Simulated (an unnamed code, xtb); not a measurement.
One start relaxed at several levels (xtb for GFN2-xTB, else the unnamed code in def2-TZVP with def2 ECPs; no orbitals frozen; the unnamed code runs restricted): [YH2]+, start shape: bent 150.

```xyz
3

Y     -0.1152    -0.2442    -0.2570
H     -0.0525     1.6573    -1.2806
H      0.1677    -1.4131     1.5377
```
Charge +1, spin multiplicity 1.

Bonds are judged by distance (1.2 times the sum of covalent radii, 1.32 for bridging hydrogen, 1.5 where pieces are held stiffly; atoms across a flat four-ring of two O, N, S or halogen bridges, and doubly bridged s-block atoms, are not joined).

| level | first stationary point | lowering from it (kcal/mol) | final structure | point group | Y–H bonds (Å) | lowest mode (cm⁻¹) | rough cost (core-s, shared machine) |
|---|---|---|---|---|---|---|---|
| GFN2-xTB | minimum | 0.0 | same bonds, linear | D∞h | 1.923 | 332 | - |
| HF | minimum | 0.0 | same bonds, bent, 113° | C2v | 1.914 | 546 | 8 |
| MP2 | minimum | 0.0 | same bonds, bent, 108° | C2v | 1.893 | 534 | 10 |
| CCSD(T) | minimum | 0.0 | (withheld) | C2v | (withheld) | (withheld) | 30 |

Q: Estimate the withheld CCSD(T) entries.

A: 
- CCSD(T), final structure: same bonds, bent, 107°
- CCSD(T), Y–H bonds (Å): 1.901
- CCSD(T), lowest mode (cm⁻¹): 526

CCSD(T): Frozen orbitals beyond the core potentials: 0.
